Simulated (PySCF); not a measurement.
(1S)-1-bromo-1-chloroethane (C₂H₄BrCl), SMILES Br[C@@H](C)Cl. Atoms are numbered in the order given.

```xyz
8

C     -1.6595    -1.0254     0.2883
C     -0.2136    -0.6504     0.4791
Cl     0.8499    -1.6933    -0.4905
Br     0.0781     1.2274     0.0424
H     -1.9551    -0.8981    -0.7622
H     -1.8041    -2.0788     0.5721
H     -2.3000    -0.3923     0.9190
H      0.1147    -0.7494     1.5201
```

Coordinates come from a PBE0-D3(BJ)/def2-SVP optimisation.

These are PySCF with CAM-B3LYP/def2-TZVP values and carry that method's errors.

Atomic charges (e):

```
atom  Mulliken  Löwdin    IAO  meta-Löwdin
----  --------  ------  -----  -----------
C1       -0.34   -0.35  -0.41        -0.33
C2       -0.04   -0.74  -0.12        -0.03
Cl3      -0.10    0.32  -0.07        -0.09
Br4      -0.08    0.25  -0.05        -0.08
H5        0.14    0.13   0.16         0.13
H6        0.13    0.13   0.16         0.13
H7        0.13    0.13   0.16         0.13
H8        0.15    0.13   0.18         0.15
```

Question: Give the Mayer and Wiberg (Löwdin basis) orders of the bonds. (The exact figures need the calculation; the answer reports its results.)

Answer: 
| bond | Mayer | Wiberg |
|---|---|---|
| C1–C2 | 0.97 | 1.36 |
| C2–Cl3 | 1.12 | 1.63 |
| C2–Br4 | 1.09 | 1.53 |
| C1–H5 | 0.96 | 0.90 |
| C1–H6 | 0.96 | 0.89 |
| C1–H7 | 0.96 | 0.89 |
| C2–H8 | 0.96 | 0.87 |
